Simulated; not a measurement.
Rf5+, configuration [Rn] 5f13.

Method: Dirac Kohn-Sham, PBE, spin-unpolarised, spherical densities, point nucleus; open shells are shared between the two j in proportion to 2j + 1; computed with a radial shooting solver on a logarithmic mesh with Libxc functionals.

Energy parts (hartree):
| part | energy |
|---|---|
| total | -38773.7826 |
| kinetic | 52038.0616 |
| electron-nucleus | -104144.4152 |
| Hartree | 13937.4785 |
| exchange-correlation | -604.9076 |

Orbitals (lengths in bohr, moments of r in powers of bohr; r(max) is where P^2 peaks):
orbital,occ.,eigenvalue (hartree),<r>,r(max),<1/r>,<r^2>
1s1/2,2,-5800.678,0.01119,0.006307,158.3,0.0001798
2s1/2,2,-1139.728,0.04609,0.03963,41.24,0.002595
2p1/2,2,-1102.112,0.03659,0.02710,40.98,0.001733
2p3/2,4,-837.1332,0.04864,0.03777,26.31,0.002888
3s1/2,2,-300.0609,0.1211,0.1130,14.67,0.01696
3p1/2,2,-283.2014,0.1129,0.1038,14.52,0.01505
3p3/2,4,-220.2008,0.1344,0.1247,10.61,0.02106
3d3/2,4,-195.3249,0.1151,0.09488,10.51,0.01555
3d5/2,6,-183.6622,0.1211,0.1002,9.847,0.01710
4s1/2,2,-83.34789,0.2607,0.2504,6.268,0.07692
4p1/2,2,-75.53577,0.2574,0.2456,6.135,0.07566
4p3/2,4,-58.13213,0.2977,0.2845,4.802,0.1007
4d3/2,4,-46.31681,0.2904,0.2708,4.632,0.09711
4d5/2,6,-43.31607,0.3016,0.2813,4.396,0.1045
4f5/2,6,-27.75276,0.2826,0.2329,4.168,0.09257
4f7/2,8,-26.90007,0.2879,0.2374,4.080,0.09593
5s1/2,2,-21.39685,0.5247,0.5054,2.861,0.3082
5p1/2,2,-18.11378,0.5386,0.5144,2.740,0.3262
5p3/2,4,-13.44430,0.6217,0.5903,2.225,0.4340
5d3/2,4,-8.76483,0.6715,0.6193,2.010,0.5119
5d5/2,6,-8.08274,0.6987,0.6422,1.914,0.5540
5f5/2,5.57143,-2.81237,0.8965,0.7309,1.463,0.9504
5f7/2,7.42857,-2.69678,0.9197,0.7459,1.424,1.001
6s1/2,2,-4.90986,1.123,1.040,1.218,1.405
6p1/2,2,-3.86470,1.223,1.113,1.101,1.674
6p3/2,4,-3.03290,1.447,1.311,0.8943,2.339
6d3/2,0,-1.85341,1.846,1.615,0.6857,3.829
6d5/2,0,-1.77777,1.921,1.686,0.6555,4.144
7s1/2,0,-1.72963,2.428,2.294,0.5325,6.516

The highest occupied level is 5f7/2 at -73.383 eV. Summed over all electrons, <r^2> = 40.00 bohr^2, which gives a Langevin (diamagnetic) susceptibility term of -31.7 x 10^-6 cm^3/mol. The density falls to 0.001 e/bohr^3 at r = 2.95 bohr.

The calculation behind this took 0.3 s (wall time) on one thread (processor not recorded).
